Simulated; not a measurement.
Reactions of `FBF`.

Isolated molecules relaxed with PBE0-D4/def2-TZVP; ΔE leaves out vibrations. CCSD(T)/CBS adds triple-zeta CCSD(T) − MP2 to the extrapolated MP2 energy (def2 sets, frozen cores). Small cases extrapolate CCSD(T) itself. Functionals use def2-TZVPP. def2 core potentials past Kr. For Ge, Se, Sn outer-core shells are correlated without core-valence functions, which leaves a few kJ/mol of doubt a bond. Scalar relativity is left out up to krypton. One conformer a species, not always the lowest.

```
                                                    reaction  ωB97X-V (kJ/mol)  ωB97M-V (kJ/mol)
               `FBF` + `OCC[SiH2]Cl` → `OCCBF` + `F[SiH2]Cl`                12                13
  `FBF` + `C=[C](Cl)[AlH][F]` → `F[BH][AlH][F]` + `C=C(F)Cl`               284               294
             `FBF` + `N[CH2][SnH3]` → `FBN[CH2][SnH3]` + H–F                22                20
   `FBF` + `C[B]([GeH3])[SeH]` → `FB[SeH]` + `C[B](F)[GeH3]`                35                36
                           `FBF` + `N=CO` → `O/C=N/BF` + H–F                73                72
`FBF` + `O[SiH2][GeH2][SH]` → `F[BH][GeH2][SH]` + `O[SiH2]F`                33                33
                                   `FBF` + NH₃ → `NBF` + H–F                29                28
                 `FBF` + `OC(F)[SiH3]` → `OC(F)B(F)F` + SiH₄               -10                -9
         `FBF` + `O[SiH]1N=C1Cl` → `FB(F)Cl` + `O[SiH]1C=N1`              -100              -102
                 `FBF` + `CCO[SiH2]C` → `CCOBF` + `C[SiH2]F`               -37               -37
```

**Question.** Give the CCSD(T)/CBS values in the same order. (Best estimate.)

**Answer.** The program gave: 12, 302, 15, 45, 70, 29, 26, -6, -100, -38 kJ/mol.

Largest T1 diagnostic: 0.015, for `O/C=N/BF`.

Extrapolated directly: `FBF` + NH₃ → `NBF` + H–F.

Wall-clock times of runs on species here (2 to 15 atoms): PBE0-D4/def2-TZVPP single point (29 runs), 0.15 to 6.5 s each on 2 to 4 threads, plus one NVIDIA H100 GPU for one of the runs; PBE0-D4/def2-TZVP vibrational analysis (25 runs), 1.2 s to 3.6 min each on 2 to 4 threads. They ran on various AMD EPYC, Arm Neoverse and Intel Xeon processors (where recorded). Some hosts and some GPUs were shared, so the times are rough. The program was a development build.
